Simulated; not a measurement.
The numbers below are computed, except where a source is named.
The curium ion Cm3+, 93 electrons, occupied as [Rn] 5f7.

Code: a radial shooting solver on a logarithmic mesh with Libxc functionals. Model: Dirac Kohn-Sham, Wu-Cohen GGA, spin-unpolarised, spherical densities, finite nucleus; open shells are shared between the two j in proportion to 2j + 1; Fermi nuclear charge, rms radius 5.8153 fm.

Energy parts (hartree):
total: -31336.1212
kinetic: 39253.9224
electron-nucleus: -81599.1013
Hartree: 11524.7184
exchange-correlation: -515.6607

Orbitals (lengths in bohr, moments of r in powers of bohr; r(90%) holds 90 % of the orbital's charge):
orbital	occ.	eigenvalue (hartree)	<r>	r(90%)
1s1/2	2	-4717.743	0.01281	0.0238
2s1/2	2	-896.4855	0.05291	0.0840
2p1/2	2	-866.9882	0.04254	0.0724
2p3/2	4	-692.8221	0.05333	0.0868
3s1/2	2	-230.1414	0.1380	0.204
3p1/2	2	-216.4181	0.1292	0.196
3p3/2	4	-175.8426	0.1486	0.223
3d3/2	4	-153.9699	0.1278	0.199
3d5/2	6	-145.9401	0.1334	0.206
4s1/2	2	-60.82371	0.2987	0.428
4p1/2	2	-54.50314	0.2962	0.429
4p3/2	4	-43.69654	0.3337	0.482
4d3/2	4	-33.61168	0.3287	0.486
4d5/2	6	-31.65339	0.3397	0.502
4f5/2	6	-18.37356	0.3250	0.501
4f7/2	8	-17.84484	0.3303	0.509
5s1/2	2	-14.53335	0.6140	0.866
5p1/2	2	-11.98798	0.6350	0.903
5p3/2	4	-9.29293	0.7148	1.02
5d3/2	4	-5.54562	0.7896	1.15
5d5/2	6	-5.14308	0.8172	1.19
6s1/2	2	-2.92465	1.344	1.91
6p1/2	2	-2.16564	1.488	2.13
6p3/2	4	-1.71728	1.716	2.46
5f5/2	3	-1.14967	1.186	1.89
5f7/2	4	-1.09729	1.219	1.94
6d3/2	0	-0.86913	2.347	3.47
7s1/2	0	-0.84770	3.092	4.36
6d5/2	0	-0.83224	2.439	3.60

The highest occupied level is 5f7/2 at -29.859 eV. The density falls to 0.001 e/bohr^3 at r = 3.46 bohr.

Time and hardware: the calculation behind this took 0.21 s (wall time) on one thread of AMD EPYC 7R43. The host was shared with other jobs, which can slow a run.
